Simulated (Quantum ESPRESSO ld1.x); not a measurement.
Md11+, 90 electrons, occupied as [Rn] 5f4.

Method: Dirac Kohn-Sham, relativistic LDA (MacDonald-Vosko exchange, VWN5 correlation), spin-unpolarised, spherical densities, point nucleus; open shells fill j = l - 1/2 first; computed with ld1.x of Quantum ESPRESSO 7.5.

Energy parts (eV):
| part | energy |
|---|---|
| total | -971676 |
| kinetic | 1263775 |
| electron-nucleus | -2561451 |
| Hartree | 338174 |
| exchange-correlation | -12174 |

Orbitals (lengths in bohr, moments of r in powers of bohr; <r^-3> diverges for s and p1/2):
orbital,occ.,eigenvalue (eV),<r^-3>,<r^4>,<1/r>
1s1/2,2,-145224.962,-,1.185e-07,147.2
2s1/2,2,-28328.445,-,0.00001527,38.00
2p1/2,2,-27383.468,-,8.496e-06,37.74
2p3/2,4,-21322.791,49270,0.00001905,25.32
3s1/2,2,-7524.327,-,0.0005419,13.63
3p1/2,2,-7099.989,-,0.0004522,13.49
3p3/2,4,-5667.007,12750,0.0008115,10.17
3d3/2,4,-5030.809,2298,0.0004995,10.09
3d5/2,6,-4756.346,1668,0.0005862,9.490
4s1/2,2,-2173.935,-,0.01049,5.850
4p1/2,2,-1978.521,-,0.01043,5.723
4p3/2,4,-1586.363,3551,0.01750,4.583
4d3/2,4,-1286.425,613.8,0.01729,4.418
4d5/2,6,-1216.858,431.7,0.01978,4.207
4f5/2,6,-820.029,113.1,0.01794,3.979
4f7/2,8,-800.440,104.5,0.01912,3.899
5s1/2,2,-663.734,-,0.1626,2.685
5p1/2,2,-582.152,-,0.1849,2.571
5p3/2,4,-476.155,962.6,0.3044,2.143
5d3/2,4,-357.195,147.8,0.4236,1.951
5d5/2,6,-340.717,102.9,0.4828,1.870
6s1/2,2,-242.048,-,2.398,1.265
6p1/2,2,-212.291,-,3.058,1.181
5f5/2,4,-202.312,19.52,1.051,1.530
5f7/2,0,-199.020,17.92,1.115,1.503
6p3/2,4,-185.339,247.6,4.793,1.020

The highest occupied level is 6p3/2 at -185.34 eV. The configuration is held as typed, so some empty levels lie below it. The density falls to 0.001 e/bohr^3 at r = 2.57 bohr. For comparison, the ionisation energy in NIST's Atomic Spectra Database is 215 eV (theoretical). In exact Kohn-Sham theory the highest level is minus the ionisation energy, but local and semilocal functionals leave it too shallow, through self-interaction and a potential that decays too fast; potentials with the right tail come closer. Summed over all electrons, <r^2> = 29.03 bohr^2, which gives a Langevin (diamagnetic) susceptibility term of -23 x 10^-6 cm^3/mol.

Run on one thread of a shared host, so times are rough (Intel(R) Xeon(R) Processor @ 2.60GHz): 0.91 s of CPU time, 0.92 s wall, 35 iterations on 2153 mesh points.

Beside tabulated values, note that spin-unpolarised runs miss the spin-polarisation part of the exchange energy of open shells.
